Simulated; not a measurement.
Spin gap: PBE against PBE0 for 6 heavy main-group (beyond krypton) species (kcal/mol; each level at its own relaxed geometries; where no basis is named, def2-TZVP with def2 ECPs; DFT functionals carry a dispersion term only where D3 is named).

```tsv
species	quantity	PBE
[SbCl2]+	triplet above singlet	58.9
SbI3	triplet above singlet	37.3
tetraantimony	quintet above singlet	69.9
[InCl2]+	triplet above singlet	48.0
Sb(Me)3	triplet above singlet	57.6
[tetraantimony]+	quartet above doublet	35.5
```

Task: Predict the sign and size of the difference between PBE and PBE0 for these rows.

Result: Over these rows PBE lies above PBE0 in 3 and below it in 3. Mean signed difference -0.44 kcal/mol (median -0.23), mean absolute 2.05 kcal/mol. Range: -5.3 ([InCl2]+) to +3.1 (tetraantimony); nearest: [SbCl2]+.

```
species                        quantity   PBE  r2SCAN  PBE0  PBE − PBE0
----------------  ---------------------  ----  ------  ----  ----------
[InCl2]+          triplet above singlet  48.0    49.1  53.3        -5.3
Sb(Me)3           triplet above singlet  57.6    56.1  58.8        -1.3
SbI3              triplet above singlet  37.3    36.7  38.3        -0.9
[SbCl2]+          triplet above singlet  58.9    57.3  58.4        +0.5
[tetraantimony]+  quartet above doublet  35.5    33.0  34.2        +1.2
tetraantimony     quintet above singlet  69.9    64.2  66.8        +3.1
```

Energies are electronic, between relaxed structures, without zero-point terms. PBE0 is itself an approximate functional, so these are differences between two approximations. How the rows were picked: each rests on the lowest structure that PBE0 found for a species, and only if it has the bonds drawn (isomer and cluster sets apart). 24 such values of this class stand on points that pass the checks (modes over 15 cm⁻¹, clear bonding, no singlet with degenerate open orbitals and, where defined, T1 under 0.022 for singlets or 0.03 for open shells and <S²> within 0.1 of the pure value); species with a large T1 in CCSD(T) are not taken. For 14 of them PBE reaches like points (same bonds, angles within 12°, torsions within 30°, angle sums at three-coordinate atoms within 8°; open shells and d metals also within 0.045 Å and 12 % in the top mode, and no diatomic both longer by over 0.015 Å and stiffer by over 3 % at one level) that pass too; the other 10 are left out, so the spread may be understated. These 6, one a species, are a random draw from those not tabulated elsewhere. Differences are taken before rounding.

Spin–orbit coupling is left out, which matters for heavy atoms.
